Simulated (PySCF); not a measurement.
Molecule: SMILES C[O][GeH2][O][GeH2][PH2], CH₉Ge₂O₂P.

Geometry:
| atom | x (Å) | y (Å) | z (Å) |
| --- | --- | --- | --- |
| C1 | -2.081 | 0.185 | -1.131 |
| O2 | -1.273 | 0.918 | -0.250 |
| Ge3 | -0.786 | 0.238 | 1.321 |
| O4 | 0.362 | -1.074 | 1.014 |
| Ge5 | 1.672 | -1.058 | -0.202 |
| P6 | 2.512 | 1.107 | -0.349 |
| H7 | -2.392 | 0.847 | -1.954 |
| H8 | -1.547 | -0.677 | -1.572 |
| H9 | -2.997 | -0.200 | -0.644 |
| H10 | -0.109 | 1.406 | 2.045 |
| H11 | -1.994 | -0.397 | 2.026 |
| H12 | 2.754 | -2.014 | 0.330 |
| H13 | 1.083 | -1.581 | -1.530 |
| H14 | 3.359 | 0.770 | -1.451 |
| H15 | 1.434 | 1.539 | -1.181 |

Geometry PBE0-D3(BJ)/def2-SVP throughout; GIAO in PySCF 2.14, gas phase, one conformer, non-relativistic; equivalent atoms averaged; functional PBE0.

**Question.** How do the absolute shieldings σ depend on the basis set? (a selection of nuclei; ppm; last column core-seconds on shared hosts with different chips, so compare them loosely)

**Answer.** 
| basis set | functions | C1 | O2 | O4 | Ge3 | Ge5 | P6 | H10/H11 | H7/H8/H9 | H14/H15 | core-s |
| --- | --- | --- | --- | --- | --- | --- | --- | --- | --- | --- | --- |
| STO-3G | 69 | 185.7 | 420.2 | 502.2 | 1960.5 | 1986.5 | 760.8 | 30.03 | 30.94 | 32.59 | 8.8 |
| pcSseg-0 | 108 | 134.3 | 307.7 | 323.9 | 1497.0 | 1530.4 | 633.4 | 26.69 | 28.90 | 31.04 | 14 |
| 6-31G | 112 | 146.6 | 288.3 | 298.5 | 1629.0 | 1657.1 | 629.1 | 26.60 | 28.79 | 30.71 | 18 |
| 6-31G* | 142 | 140.7 | 288.9 | 290.9 | 1499.5 | 1512.3 | 601.7 | 26.16 | 28.31 | 29.95 | 24 |
| cc-pVDZ | 159 | 143.4 | 289.7 | 290.8 | 1541.1 | 1545.8 | 623.4 | 25.96 | 27.63 | 29.53 | 30 |
| def2-SVP | 169 | 141.1 | 294.8 | 293.0 | 1471.4 | 1473.8 | 624.4 | 26.02 | 27.77 | 29.48 | 27 |
| pcSseg-1 | 202 | 128.2 | 288.5 | 288.1 | 1318.5 | 1329.2 | 582.3 | 25.97 | 27.49 | 29.23 | 38 |
| aug-cc-pVDZ | 249 | 142.2 | 291.9 | 288.0 | 1519.7 | 1524.1 | 625.1 | 25.71 | 27.57 | 29.42 | 60 |
| def2-TZVP | 280 | 131.0 | 287.6 | 285.6 | 1359.8 | 1369.2 | 564.3 | 25.87 | 27.79 | 29.42 | 64 |

**Question.** Which nucleus among those listed moves most, in ppm?

**Answer.** Ge5 (germanium bonded to O, P, 2 H): from 1329.2 ppm with pcSseg-1 to 1986.5 ppm with STO-3G. The smallest spread is 3.36 ppm, at H14/H15. Proton shifts span only some 12 ppm, so a few tenths of a ppm matter as much there as several ppm in carbon.

**Question.** Taking the largest basis, def2-TZVP (280 functions), as the yardstick, rank the others by their worst heavy-atom deviation.

**Answer.** pcSseg-1 41.3 ppm (202 functions), def2-SVP 111.6 ppm (169 functions), 6-31G* 143.1 ppm (142 functions), aug-cc-pVDZ 159.9 ppm (249 functions), pcSseg-0 161.1 ppm (108 functions), cc-pVDZ 181.3 ppm (159 functions), 6-31G 287.9 ppm (112 functions), STO-3G 617.2 ppm (69 functions).

Relativistic effects, spin–orbit coupling among them, are left out; they matter for Ge and for the light atoms bonded to it.

A small basis that lands close on one nucleus may do so by chance; judge by the trend and by all nuclei.
